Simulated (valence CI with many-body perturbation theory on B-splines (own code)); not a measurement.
The numbers below are computed, except where a source is named.
## Rf99+: what each term of the Hamiltonian does

Method: valence CI with perturbative core correlation (CI+MBPT): three valence electrons over a frozen Dirac-Fock core [He], a basis of 11 s, 11 p, 9 d, 7 f, 5 g, 2 h, 1 i functions for each j, with the one-electron correlation potential Σ1 (screened to all orders), the two-electron term Σ2, the three-electron term Σ3, Breit, model QED; selected single and double excitations, second order for the rest (own B-spline code, finite nucleus).

No measured spectrum was set against this ion. As an estimate, large intervals hold to a few tenths of a per cent, small ones and those within an open d or f shell to about a per cent.

Each rung adds one term. CI alone is the Dirac-Coulomb CI over the frozen core; QED comes last and gives the full result, which names the levels. Energies are above (2s^2 2p1/2) J=1/2 on the same rung, in × 10³ cm⁻¹.

Levels are named by their leading jj configuration (3d3/2^4 stands for four electrons in 3d with j = 3/2), which in mixed levels can hold well under half, so a name can repeat and another be missing. Letters in brackets count levels of one name in rising energy.

| Level | CI alone | Σ1 | Σ2 | Σ3 | Breit | QED | Full |
| --- | --- | --- | --- | --- | --- | --- | --- |
| (2s 2p1/2^2) J=1/2 | 3917.7 | -6.10 | -3.99 | -0.42 | +613.15 | -505.09 | 4015.2 |
| (2s^2 2p3/2) J=3/2 | 62222 | +5.89 | -0.63 | -0.70 | -714.12 | -9.95 | 61502 |
| (2s 2p1/2 2p3/2) J=3/2 [a] | 64974 | -0.15 | -1.75 | -0.54 | -194.41 | -507.97 | 64269 |
| (2s 2p1/2 2p3/2) J=5/2 | 65584 | -0.15 | -2.45 | -0.77 | -483.72 | -507.76 | 64589 |
| (2s 2p1/2 2p3/2) J=3/2 [b] | 66476 | -0.15 | -3.79 | -1.30 | -311.86 | -508.76 | 65650 |
| (2s 2p1/2 2p3/2) J=1/2 | 66382 | -0.15 | -4.51 | -1.24 | -186.20 | -508.82 | 65681 |
| (2p1/2^2 2p3/2) J=3/2 | 70384 | -6.15 | -7.87 | -1.40 | +344.66 | -1005.3 | 69708 |
| (2s 2p3/2^2) J=5/2 | 127543 | +5.85 | -1.83 | -1.01 | -1068.6 | -511.05 | 125966 |
| (2s 2p3/2^2) J=1/2 | 128739 | +5.86 | -2.25 | -1.39 | -796.19 | -512.02 | 127433 |
| (2s 2p3/2^2) J=3/2 | 128897 | +5.85 | -4.01 | -1.36 | -940.17 | -512.25 | 127445 |
| (2p1/2 2p3/2^2) J=3/2 | 131954 | -0.30 | -5.56 | -1.36 | -433.56 | -1019.5 | 130494 |
| (2p1/2 2p3/2^2) J=5/2 | 132318 | -0.30 | -5.17 | -1.36 | -674.86 | -1019.4 | 130617 |
| (2p1/2 2p3/2^2) J=1/2 | 132832 | -0.29 | -4.90 | -1.37 | -356.88 | -1019.9 | 131448 |
| (2p3/2^3) J=3/2 | 194857 | +5.72 | -3.79 | -1.36 | -1128.5 | -1025.2 | 192704 |
| (2s^2 3s) J=1/2 | 202429 | +7.65 | -0.71 | -1.36 | -833.57 | +52.82 | 201654 |
| (2s^2 3p1/2) J=1/2 | 203668 | +6.11 | -0.94 | -1.36 | -688.03 | -104.24 | 202879 |
| (2s 2p1/2 3s) J=1/2 [a] | 205035 | +1.69 | -1.13 | -1.36 | -330.99 | -441.32 | 204262 |
| (2s 2p1/2 3s) J=3/2 | 205473 | +1.63 | -2.44 | -1.36 | -499.82 | -442.94 | 204528 |
| (2s 2p1/2 3s) J=1/2 [b] | 205909 | +1.67 | -1.51 | -1.36 | -414.43 | -442.66 | 205051 |

The middle columns are the shifts that each term adds.

(1) How does the ionisation energy move along the ladder, and which term matters most?

## Answers

(1) CI alone 43514, + Σ1 43515, + Σ2 43514, + Σ3 43514, + Breit 43394, + QED 43378 eV. The largest step is Breit, -121 eV. NIST lists 43400 ± 500 eV (theoretical).

The run behind this took 94 s of wall time on one thread of Intel Xeon Platinum 8488C (Sapphire Rapids). The host was shared with other jobs, which can slow a run.
